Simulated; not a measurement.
All-electron atom: Og in [Rn] 5f14 6d10 7s2 7p6 (a chosen configuration; the ground configuration is not known). Method: scalar-relativistic Kohn-Sham, BLYP, spin-polarised, spherical densities, point nucleus; computed with a radial shooting solver on a logarithmic mesh with Libxc functionals.

Local quantities along the radius. ELF = 1/(1 + alpha^2) is the electron localisation function; alpha = (tau - tau_W)/tau_unif compares the Pauli kinetic energy density with that of the uniform gas (summed over spins); -r V(r) is the screened charge that the Kohn-Sham potential of spin up presents (atomic units); 4 pi r^2 rho is in e/bohr; r v_xc is r times the local exchange-correlation potential of spin up (hartree bohr). tau is taken from the large components.

r (bohr)	ELF	alpha	-r V(r)	4 pi r^2 rho	r v_xc
0.001286	1.000	0.02173	116.7	123.8	-0.2697
0.001771	0.999	0.03331	116.2	151.1	-0.3103
0.002419	0.997	0.05435	115.6	175.7	-0.3535
0.003305	0.991	0.09725	114.7	192.7	-0.3974
0.004552	0.962	0.1979	113.5	196.2	-0.4384
0.006219	0.840	0.4368	112.1	183.8	-0.4696
0.008564	0.520	0.9614	110.2	163.4	-0.4925
0.0117	0.329	1.428	107.7	157.1	-0.5210
0.01611	0.466	1.071	104.6	185.6	-0.6167
0.02201	0.713	0.6349	100.7	234.7	-0.7633
0.03031	0.739	0.5947	95.85	250.7	-0.8629
0.04141	0.471	1.059	90.06	213.1	-0.8810
0.05703	0.384	1.266	83.00	205.2	-0.9477
0.07791	0.664	0.7117	75.11	250.1	-1.181
0.1073	0.563	0.8810	65.99	218.3	-1.232
0.1466	0.365	1.318	56.40	176.1	-1.229
0.2002	0.678	0.6894	46.66	199.9	-1.507
0.2758	0.489	1.023	36.97	127.3	-1.402
0.3767	0.394	1.241	28.22	85.06	-1.343
0.5188	0.639	0.7523	20.17	81.98	-1.542
0.7088	0.448	1.110	13.68	47.47	-1.401
0.9761	0.529	0.9427	8.773	28.12	-1.337
1.333	0.514	0.9726	5.375	15.59	-1.232
1.836	0.458	1.088	3.092	7.505	-1.092
2.509	0.601	0.8156	1.771	3.784	-0.9895
3.455	0.612	0.7961	1.016	1.445	-0.8142
4.72	0.314	1.478	0.6340	0.3251	-0.6029
6.5	0.033	5.433	0.3734	0.03161	-0.3713
8.88	0.001	39.58	0.2073	0.001168	-0.2072

On this mesh the ELF has minima near r = 0.012, 0.049, 0.15, 0.32, 0.71, 1.8 bohr, which separate the shells, and maxima near 0.026 (0.76), 0.091 (0.68), 0.20 (0.68), 0.52 (0.64), 1.1 (0.56), 2.9 (0.64).

Self-consistent cycle (total energy in hartree, residual of the potential): 1: -54500.38802, 2e+01; 2: -54501.98507, 2e+01; 3: -54496.24499, 2e+00; 4: -54495.18005, 3e-01; 5: -54495.21409, 3e-02; 6: -54495.22971, 3e-03; 7: -54495.23058, 4e-04; 8: -54495.23070, 2e-04; 9: -54495.23069, 8e-05; 10: -54495.23069, 2e-05; 11: -54495.23069, 3e-07; 12: -54495.23069, 4e-08; 13: -54495.23069, 2e-08.

Run time: the run behind this took 0.4 s of wall time on one thread of Arm Neoverse V2. The host was shared, so the time is rough.
